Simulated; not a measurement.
A set of 12 reactions (redistribution), with CCSD(T)/CBS values in kJ/mol:

```tsv
reaction	ΔE
`C[O][GaH][SH]` + `CO[SiH2]C` → `C[O][GaH2]` + `CO[SiH2]CS`	153.4
`O[SiH](O)N[SiH2]F` + `O[SiH](O)C[SiH](O)Cl` → `O[SiH](O)C[SiH2]F` + `O[SiH](O)N[SiH](O)Cl`	11.3
`F[Si]O[SiH3]` + `OCB(F)S` → `F[Si]S` + `OCB(F)O[SiH3]`	-9.9
`C=C[Si](O)([SiH3])[SiH3]` + `CO[SiH2]N` → `CO[SiH2][SiH3]` + `C=C[Si](N)(O)[SiH3]`	3.8
`O[SiH](F)[SiH2]F` + `Cl[SiH2]CI` → `O[SiH](F)[SiH3]` + `FC(I)[SiH2]Cl`	231.5
`[CH3][Al]([CH3])[N]=C=O` + `C[N](C)[InH2]` → `[CH3][AlH][N]=C=O` + `CC[N](C)[InH2]`	39.6
`B[AsH]C[SiH3]` + `[SiH3][GeH2][SiH3]` → `[BH2][GeH2][SiH3]` + `[SiH3]C[AsH][SiH3]`	26.2
`OCOB[SiH3]` + `BCBCC` → `CCBB[SiH3]` + `BCOCO`	238.7
`[NH2][Mg][Br]` + `C[Si]S` → `[CH3][Mg][Br]` + `N[Si]S`	-40.4
`[SiH3]/N=C\[SeH]` + `[SH][In]([Cl])[Cl]` → `[Cl][In]([Cl])[SeH]` + `[SiH3]/N=C\S`	-22.5
`C[NH][InH][F]` + `[Cl][InH][Cl]` → `[F][InH2]` + `C[NH][In]([Cl])[Cl]`	10.8
`O[SiH](O)N[SiH2]F` + `C=C[SiH2][SiH](F)F` → `C=C[SiH2][SiH](O)O` + `F[SiH2]N[SiH](F)F`	-1.5
```

Program: an electronic-structure code. Geometries: PBE0-D4/def2-TZVP. ΔE: electronic, gas phase. CCSD(T)/CBS is the MP2 limit (def2-TZVPP, def2-QZVPP) plus CCSD(T) − MP2 in def2-TZVPP, frozen cores. This one scheme is used for every species. Double bonds are as drawn, so ΔE can hold a change between cis and trans. DFT in def2-TZVPP. B3LYP here is the variant with VWN-RPA as its local correlation; programs differ in this. def2 core potentials past Kr. For As, Br, Ga, Ge, I, In, Mg, Se outer-core shells are correlated without core-valence functions, which leaves a few kJ/mol of doubt a bond. Scalar relativity is left out up to krypton. One conformer a species, not always the lowest.

Question: Give the mean, mean absolute and largest difference (level minus CCSD(T)/CBS, kJ/mol) for: PBE-D4, PBE0-D4, B3LYP-D4, B2PLYP, B3LYP, HF/def2-TZVPP, MP2/def2-TZVPP, SCS-MP2/def2-TZVPP, CCSD/def2-TZVPP, CCSD(T)/def2-TZVPP, HF/def2-QZVPP, SCS-MP2/def2-QZVPP, HF/CBS(def2), MP2/CBS(def2). (Best estimate.)

Answer: The calculation gave: 
```json
{"level": "PBE-D4", "mean": "-3.5", "mean absolute": "5.6", "largest": "-26.8"}
{"level": "PBE0-D4", "mean": "-2.6", "mean absolute": "3.7", "largest": "-15.4"}
{"level": "B3LYP-D4", "mean": "-2.1", "mean absolute": "3.2", "largest": "-12.5"}
{"level": "B2PLYP", "mean": "-0.4", "mean absolute": "1.6", "largest": "5.4"}
{"level": "B3LYP", "mean": "-2.3", "mean absolute": "4.2", "largest": "-13.2"}
{"level": "HF/def2-TZVPP", "mean": "-2.2", "mean absolute": "4.4", "largest": "-10.7"}
{"level": "MP2/def2-TZVPP", "mean": "2.5", "mean absolute": "3.0", "largest": "11.5"}
{"level": "SCS-MP2/def2-TZVPP", "mean": "0.9", "mean absolute": "2.1", "largest": "5.1"}
{"level": "CCSD/def2-TZVPP", "mean": "-0.4", "mean absolute": "1.3", "largest": "3.0"}
{"level": "CCSD(T)/def2-TZVPP", "mean": "-0.2", "mean absolute": "1.4", "largest": "-4.6"}
{"level": "HF/def2-QZVPP", "mean": "-1.8", "mean absolute": "4.4", "largest": "-10.1"}
{"level": "SCS-MP2/def2-QZVPP", "mean": "1.2", "mean absolute": "2.1", "largest": "7.7"}
{"level": "HF/CBS(def2)", "mean": "-1.7", "mean absolute": "4.4", "largest": "10.4"}
{"level": "MP2/CBS(def2)", "mean": "2.7", "mean absolute": "2.8", "largest": "12.0"}
```

The largest T1 diagnostic in the set is 0.017, for `C[N](C)[InH2]` (customary mark 0.02).

CCSD(T)/CBS is a level of theory with its own doubt, and the functionals carry their triple-zeta basis error, so these figures describe this set and don't rank the functionals.

Wall-clock times of runs on species here (4 to 16 atoms): PBE-D4/def2-TZVPP single point (47 runs), 0.9 to 14 s each on 2 to 8 threads, plus one NVIDIA H100 GPU for 8 of the runs; PBE0-D4/def2-TZVPP single point (47 runs), 0.9 to 16 s each on 2 to 8 threads, plus one NVIDIA H100 GPU for 8 of the runs; MP2/def2-QZVPP single point (43 runs), 3.7 to 43 s each on 2 to 8 threads, plus one NVIDIA H100 GPU for 8 of the runs; CCSD(T)/def2-QZVPP single point (4 runs), 2.4 to 84 s each on 2 to 4 threads, plus one NVIDIA H100 GPU for 2 of the runs; CCSD(T)/def2-TZVPP single point (47 runs), 3.4 s to 13 min each on 2 to 8 threads, plus one NVIDIA H100 GPU for 9 of the runs; PBE0-D4/def2-TZVP vibrational analysis (31 runs), 12 s to 5 min each on 2 to 8 threads, plus one NVIDIA H100 GPU for one of the runs. They ran on various AMD EPYC, Arm Neoverse and Intel Xeon processors (where recorded). Some hosts and some GPUs were shared, and the program was a development build.
